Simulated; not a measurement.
F₆In₂, singlet, geometry from GFN2-xTB (such geometries of metal compounds can be far from the true shape) (all electrons, no relativity); REVPBE/STO-3G.

Here is a job for the program.
Input:
```yaml
crystal:
  periodic: [false, false, false]
  atoms:
    - {symbol: In, position_ang: [1.74099169, -0.01457952, -0.01075357]}
    - {symbol: In, position_ang: [-1.74099169, 0.01457952, 0.01075357]}
    - {symbol: F, position_ang: [0.01100929, 1.31810804, -0.00467725]}
    - {symbol: F, position_ang: [2.57153792, 0.70450355, 1.59715992]}
    - {symbol: F, position_ang: [2.53945477, -0.74730434, -1.62872896]}
    - {symbol: F, position_ang: [-0.01100929, -1.31810804, 0.00467725]}
    - {symbol: F, position_ang: [-2.55148641, -0.69320596, 1.63384055]}
    - {symbol: F, position_ang: [-2.55950628, 0.73600675, -1.60227151]}
basis:
  gaussian:
    orbitals: STO-3G
hamiltonian:
  xc: revpbe
accuracy: high
```

Predict the main parts of the log of this run.


```
Functional definition: revPBE
1727 factors; integrals over basis functions are off by at most 5.1e-8 eV
mean field evaluation 1: about -325424.1212 eV, gradient 4.1e1 eV
mean field evaluation 2: about -325375.1723 eV, gradient 1.3e2 eV
mean field evaluation 4: about -325431.4405 eV, gradient 1.2e1 eV
mean field evaluation 8: about -325431.7665 eV, gradient 2.7e-1 eV
mean field evaluation 16: about -325431.7669 eV, gradient 1.7e-5 eV
mean field -325431.76686947 eV, -11959.3968468788 hartree, gradient 9.1e-9 eV, S^2 0.000000; 0 other end points of the search recorded, 0 dependent functions left out
reference -325431.76687244 eV, -11959.3968469878 hartree; 76, 76 occupied and 8, 8 virtual orbitals, 1727 factors
Total energy: -325431.76687244 eV, -11959.3968469878 hartree
```
